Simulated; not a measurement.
A geometry relaxed with PBE0-D4/def2-TZVP, charge 0, multiplicity 1:

```xyz
11

H      0.8927     1.2934    -0.7471
H      0.1577    -0.6654     1.5252
H      0.9002    -0.2897    -1.4597
H      2.3497    -0.3425     0.8188
H     -2.1324     0.5671     0.7953
O      2.3795     0.0377    -0.0616
B     -0.1119    -0.1952     0.4465
C      1.0473     0.2288    -0.4961
C     -1.6057    -0.0331     0.0437
H     -1.7764     0.4106    -0.9395
H     -2.1007    -1.0118     0.0743
```

Problem. Write the SMILES of this molecule.

Solution. `CBCO`
